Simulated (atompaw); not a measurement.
Pseudopotential generation for Ru: PAW (atompaw), PBE, non-relativistic.

The input file (atompaw 4.2.0.5):

```
Ru 44
GGA-PBE loggrid 1500 logderivrange -2 5 176
5 5 4 0 0 0
5 0 1
5 1 0
4 2 7
0 0 0
c
c
c
c
v
c
c
c
v
c
v
2
3.00 2.40 2.05 2.55
y
5
n
y
4.15
n
y
2.1
n
bloechl besselshape
bessel
PWSCFOUT
UPFDX 0.0125d0 UPFXMIN -7.d0 UPFZMESH 44.d0
END
```

Command:

```bash
atompaw < Ru.input > Ru.log
```

Resulting log (summary file):

```
Completed calculations for Ru (AE)

 Exchange-correlation type: GGA, Perdew-Burke-Ernzerhof

 Radial integration grid is logarithmic
 r0 =   1.9588811E-04 h =   8.6190767E-03   n =      1500 rmax =   8.0000000E+01

 Non-relativistic calculation

 AEatom converged in  32 iterations
   nz     =  44.00
   delta  =       5.747828343381E-17

 All Electron Orbital energies:
  n  l      occupancy      energy
  1  0      2.0000000E+00 -1.5678465E+03
  2  0      2.0000000E+00 -2.2129067E+02
  3  0      2.0000000E+00 -3.8807013E+01
  4  0      2.0000000E+00 -5.2548817E+00
  5  0      1.0000000E+00 -2.8648406E-01
  2  1      6.0000000E+00 -2.0473471E+02
  3  1      6.0000000E+00 -3.2312036E+01
  4  1      6.0000000E+00 -3.3271824E+00
  5  1      0.0000000E+00 -6.7286293E-02
  3  2      1.0000000E+01 -2.0365596E+01
  4  2      7.0000000E+00 -4.0609271E-01

 Total energy
   Total                    :    -8886.33496687631668

 ---
 Completed calculations for Ru (SC)

 Exchange-correlation type: GGA, Perdew-Burke-Ernzerhof

 Radial integration grid is logarithmic
 r0 =   1.9588811E-04 h =   8.6190767E-03   n =      1500 rmax =   8.0000000E+01

 Non-relativistic calculation

 SCatom converged in   1 iterations
   nz     =  44.00
   delta  =       5.617567269017E-17

 Valence Electron Orbital energies:
  n  l      occupancy      energy
   5  0      1.0000000E+00 -2.8648406E-01
   5  1      0.0000000E+00 -6.7286293E-02
   4  2      7.0000000E+00 -4.0609271E-01

 Total energy
   Total                    :    -8886.33496687438856
   Valence                  :     -284.07480599914390

 PAW parameters:
       lmax =            2
         rc =    3.0244073570645660
        irc =         1120
   rc_shape =    2.4171831935594486
    rc_vloc =    2.0520227516439946
    rc_core =    2.5675218540824130
   Vloc: truncated form - Vps(r)=A.sin(qr)/r for r<rc
   Projector type: Bloechl + Gram-Schmidt ortho.
   Bessel compensation charge shape zeroed at   2.4172E+00

 Number of basis functions     6
 No.   n  nodes  l      Energy         Cp coeff         Occ
  1    5    4    0   -0.2864841E+00 -0.5581871E+01  0.1000000E+01
  2  999    5    0    0.5000000E+01 -0.1068868E+02  0.0000000E+00
  3    5    3    1   -0.6728629E-01 -0.6173250E+01  0.0000000E+00
  4  999    4    1    0.4150000E+01 -0.8800844E+01  0.0000000E+00
  5    4    1    2   -0.4060927E+00  0.5357775E+01  0.7000000E+01
  6  999    2    2    0.2100000E+01  0.8249020E+01  0.0000000E+00

 Eigenvalues of overlap operator (in the basis of projectors):
    1        2.13469667E-01
    2        3.84879808E-01
    3        9.60285905E-01
    4        2.78857750E+00
    5        5.95043158E+00
    6        1.64785985E+01

 Orbital leakage outside PAW augmentation regions
   orb  is_core?  %out_of_sphere
   1 0    T           0.00
   2 0    T          -0.00
   3 0    T           0.00
   4 0    T           0.02
   5 0    F          59.67
   2 1    T           0.00
   3 1    T           0.00
   4 1    T           0.12
   5 1    F          86.88
   3 2    T           0.00
   4 2    F           7.04

 Summary of PAW energies
   Total valence energy     :   -284.07480675530672
   Smooth energy            :     15.31703706503719
   One center               :   -299.39184382034392
   Smooth kinetic           :     11.51045124961445
   Vloc energy              :      0.95671882317456
   Smooth exch-corr         :     -3.56993827357535
   One-center xc            :   -257.90589954325060
```

The run took about 1 s on one core of a shared server CPU.
